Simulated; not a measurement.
Reaction (formal exchange of groups at the Si–Si bond): `CO[SiH](O)[SiH](O)O` + `NCS` → `NC[SiH](O)O` + `CO[SiH](O)S`

Calculated with an electronic-structure code (gas phase, PBE0-D4/def2-TZVP geometries, no zero-point term in ΔE). CBS: MP2 limit from def2 TZ/QZ plus the TZ coupled-cluster correction, frozen cores. Each species was taken in one conformer, which may not be the lowest.

```csv
species,CCSD/def2-TZVPP energy (Eh)
`CO[SiH](O)[SiH](O)O`,-921.62296
`NCS`,-493.40640
`NC[SiH](O)O`,-536.30434
`CO[SiH](O)S`,-878.77977
```

Task: Work out ΔE.

Result: ΔE = (-536.30434) + (-878.77977) − (-921.62296) − (-493.40640) = -0.05475 Eh = -34.4 kcal/mol. CCSD(T)/CBS gives -34.2 kcal/mol.

Largest T1 diagnostic among the species: 0.012.

From PBE to PBE0 (25 % exact exchange), in def2-TZVPP and without D4, ΔE moves by −1.7 kcal/mol.

Wall times of runs on species here: CCSD(T)/def2-TZVPP single point (4 runs), 22 s to 3.7 min each. They ran on 2 to 4 threads of various AMD EPYC and Arm Neoverse processors, plus one NVIDIA H100 GPU for one of the runs. Shared hosts and GPUs; development build.
